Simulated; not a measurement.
`C[SiH](O)S[SiH3]`. Total charge 0; spin multiplicity 1.

Cartesian coordinates in Å:
```
C -1.485 -0.460 1.821
Si -0.436 -0.528 0.291
O 1.005 -1.291 0.518
S -0.142 1.504 -0.324
Si 1.177 1.122 -1.963
H -2.449 0.008 1.604
H -1.669 -1.470 2.195
H -0.999 0.118 2.611
H -1.080 -1.300 -0.795
H 1.644 -0.864 1.092
H 1.134 2.324 -2.832
H 2.571 0.910 -1.497
H 0.728 -0.073 -2.721
```

**Question.** List the harmonic frequencies (cm⁻¹, unscaled) at PBE0-D4/def2-TZVP. (An estimate is asked.)

**Answer.** The program gave: 45, 94, 109, 153, 194, 216, 276, 306, 482, 521, 628, 632, 670, 724, 746, 812, 863, 895, 924, 927, 943, 951, 1277, 1443, 1446, 2227, 2234, 2243, 2246, 3050, 3138, 3139, 3911.

**Question.** Is this a minimum?

**Answer.** Yes, all 33 modes are real.

**Question.** Give the ideal-gas thermochemistry at 298.15 K and 1 bar (rigid rotor, harmonic oscillator; point group C1, symmetry number 1).

**Answer.** Zero-point energy 230.1 kJ/mol; H(298) − E = 256.7 kJ/mol; entropy 394.2 J/(mol·K), of which translation 169.0, rotation 117.7, vibration 107.5; G(298) − E = 139.2 kJ/mol. Modes under 100 cm⁻¹ are hindered rotations or soft bends, so the harmonic entropy is rough.

Wall-clock times of runs on this molecule (13 atoms): PBE0-D4/def2-TZVP relaxation, 32 s; PBE0-D4/def2-TZVP vibrational analysis, 2.1 min. They ran on 4 threads of Intel Xeon 6975P-C. The hosts were shared, so the times are rough. The program was a development build.
